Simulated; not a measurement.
All-electron atom: Ta54+ in [Ar] 3d1.

All-electron calculation, Dirac Kohn-Sham, PBE, spin-unpolarised, spherical densities, finite nucleus; open shells fill j = l - 1/2 first; Fermi nuclear charge, rms radius 5.3507 fm. Program: a radial shooting solver on a logarithmic mesh with Libxc functionals.

Energy parts (eV):
| part | energy |
|---|---|
| total | -347092.48 |
| kinetic | 397749.23 |
| electron-nucleus | -782775.38 |
| Hartree | 42866.81 |
| exchange-correlation | -4933.14 |

Orbitals (lengths in bohr, moments of r in powers of bohr):
| orbital | occ. | eigenvalue (eV) | <r^4> |
|---|---|---|---|
| 1s1/2 | 2 | -71049.92 | 6.206e-07 |
| 2s1/2 | 2 | -15247.48 | 0.00008950 |
| 2p1/2 | 2 | -14771.80 | 0.00005382 |
| 2p3/2 | 4 | -13482.77 | 0.00007668 |
| 3s1/2 | 2 | -5867.446 | 0.002596 |
| 3p1/2 | 2 | -5683.190 | 0.002201 |
| 3p3/2 | 4 | -5357.223 | 0.002778 |
| 3d3/2 | 1 | -5092.735 | 0.001676 |
| 3d5/2 | 0 | -5016.784 | 0.001799 |

The highest occupied level is 3d3/2 at -5092.7 eV. The density falls to 0.001 e/bohr^3 at r = 0.60 bohr. For comparison, the ionisation energy in NIST's Atomic Spectra Database is 5159 eV (theoretical). In exact Kohn-Sham theory the highest level is minus the ionisation energy, but local and semilocal functionals leave it too shallow, through self-interaction and a potential that decays too fast; potentials with the right tail come closer. Summed over all electrons, <r^2> = 0.4130 bohr^2, which gives a Langevin (diamagnetic) susceptibility term of -0.327 x 10^-6 cm^3/mol. The electron density at the nucleus is 1.311e+06 e/bohr^3.

Beside tabulated values, note that spin-unpolarised runs miss the spin-polarisation part of the exchange energy of open shells.

Timing: the calculation behind this took 0.06 s (wall time) on one thread (processor not recorded).
